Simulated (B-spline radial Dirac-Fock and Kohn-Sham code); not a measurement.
These are calculated numbers from a radial finite-basis atomic code; the model is Dirac-Fock densities.

Question: This computed X-ray form factor belongs to an atom or ion in its tabulated ground configuration. Which?

```
sin θ/λ (Å⁻¹)      f₀
         0.05  52.953
         0.07  52.909
         0.32  51.143
         0.48  48.956
         0.59  47.066
         0.72  44.526
         1.34  31.040
         1.65  25.358
         3.76  11.412
```

Answer: No⁴⁹⁺, with 53 electrons in [Kr] 4d10 4f7. f₀ tends to the number of electrons as s goes to zero, which the first rows give only roughly, and the rate of fall reflects the nuclear charge, 102.
